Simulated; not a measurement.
Results at the PBE0-D4/def2-TZVP geometry: HOMO energy (PBE/def2-TZVPP) -6.98 eV; LUMO energy (B3LYP/def2-TZVPP) -0.37 eV; HOMO energy (B3LYP/def2-TZVPP) -8.13 eV.

Each molecule was computed in one conformer, which needn't be the lowest.

(1) Which molecule gave them?
A. `[SiH3]C=S`
B. `NC(F)(F)N[SiH3]`
C. `[OH][GeH]([F])[CH2]Cl`
D. `C[Si](C)(F)[AlH2]`

## Answers

(1) C. The others give `C[Si](C)(F)[AlH2]`: -5.97, -2.27, -6.92; `NC(F)(F)N[SiH3]`: -6.48, 0.13, -7.72; `[SiH3]C=S`: -5.28, -2.98, -6.26.

B3LYP here is the variant with VWN-RPA as its local correlation; programs differ in this.

Wall-clock times of runs on species here: PBE0-D4/def2-TZVP vibrational analysis (2 runs), 59 s to 2.8 min each. They ran on 2 to 4 threads of Arm Neoverse V1 (where recorded). Some shared hosts; development build.
